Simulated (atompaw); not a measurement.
# Cutoff test, iron (Fe), PAW (atompaw)

Fe, PAW, made with atompaw 4.2.0.5 (PBEsol, scalar-relativistic). Core [Ne], reference 3s2 3p6 3d7 4s1 4p0. Waves: 3s (bound): rc 1.35 bohr; 4s (bound): rc 1.25 bohr; 3p (bound): rc 1.40 bohr; 4p (bound, empty): rc 1.55 bohr; 3d (bound): rc 1.80 bohr; 3d channel at 1.05 Ry: rc 1.80 bohr. Local part: bessel scheme, radius 1.25 bohr. Core correction: smooth core density matched at 1.30 bohr. Augmentation charge: sinc compensation charge, radius 1.35 bohr; PAW radius 1.80 bohr; waves and projectors: custom rrkj vanderbiltortho.

The pseudo-atom Hamiltonian at the reference potential is diagonalised in spherical Bessel functions j_l(qr) that vanish at 20 bohr, with q² up to the cutoff. All-electron valence levels (Ry): 3s -6.5581, 4s -0.3132, 3p -4.0809, 4p -0.0604, 3d -0.2818.

Question: How do the lowest levels (Ry) of each channel move with the cutoff, and are there ghosts?

Answer:

```json
{"cutoff (Ry)": "8", "s #1": "-5.8139", "s #2": "-0.2316", "p #1": "-3.0259", "p #2": "-0.0213", "p #3": "0.0691", "d #1": "0.0424", "d #2": "0.0857", "f #1": "0.1095", "f #2": "0.2358", "Σ f·Δε (mRy)": "10169.2"}
{"cutoff (Ry)": "12", "s #1": "-6.2922", "s #2": "-0.2681", "p #1": "-3.6497", "p #2": "-0.0314", "p #3": "0.0636", "d #1": "-0.1262", "d #2": "0.0626", "f #1": "0.1095", "f #2": "0.2358", "Σ f·Δε (mRy)": "4253.9"}
{"cutoff (Ry)": "21", "s #1": "-6.5327", "s #2": "-0.2963", "p #1": "-4.0071", "p #2": "-0.0404", "p #3": "0.0595", "d #1": "-0.2656", "d #2": "0.0611", "f #1": "0.1095", "f #2": "0.2358", "Σ f·Δε (mRy)": "623.5"}
{"cutoff (Ry)": "30", "s #1": "-6.5557", "s #2": "-0.3045", "p #1": "-4.0679", "p #2": "-0.0457", "p #3": "0.0573", "d #1": "-0.2803", "d #2": "0.0610", "f #1": "0.1095", "f #2": "0.2358", "Σ f·Δε (mRy)": "102.2"}
{"cutoff (Ry)": "45", "s #1": "-6.5576", "s #2": "-0.3115", "p #1": "-4.0800", "p #2": "-0.0573", "p #3": "0.0533", "d #1": "-0.2815", "d #2": "0.0609", "f #1": "0.1095", "f #2": "0.2358", "Σ f·Δε (mRy)": "10.5"}
{"cutoff (Ry)": "55", "s #1": "-6.5579", "s #2": "-0.3129", "p #1": "-4.0801", "p #2": "-0.0599", "p #3": "0.0524", "d #1": "-0.2817", "d #2": "0.0609", "f #1": "0.1095", "f #2": "0.2358", "Σ f·Δε (mRy)": "5.8"}
{"cutoff (Ry)": "80", "s #1": "-6.5581", "s #2": "-0.3132", "p #1": "-4.0808", "p #2": "-0.0602", "p #3": "0.0524", "d #1": "-0.2818", "d #2": "0.0609", "f #1": "0.1095", "f #2": "0.2358", "Σ f·Δε (mRy)": "0.8"}
{"cutoff (Ry)": "100", "s #1": "-6.5581", "s #2": "-0.3132", "p #1": "-4.0808", "p #2": "-0.0603", "p #3": "0.0523", "d #1": "-0.2818", "d #2": "0.0609", "f #1": "0.1095", "f #2": "0.2358", "Σ f·Δε (mRy)": "0.4"}
{"cutoff (Ry)": "400", "s #1": "-6.5581", "s #2": "-0.3132", "p #1": "-4.0809", "p #2": "-0.0604", "p #3": "0.0523", "d #1": "-0.2818", "d #2": "0.0609", "f #1": "0.1095", "f #2": "0.2358", "Σ f·Δε (mRy)": "0.0"}
```

Result: no extra level below or beside the all-electron valence levels (s, p, d, f tested); 10 mRy is reached at 50 Ry and 1 mRy at 80 Ry.

Run time: the atompaw run behind this needed 6.7 s (wall time) on one thread (processor not recorded).
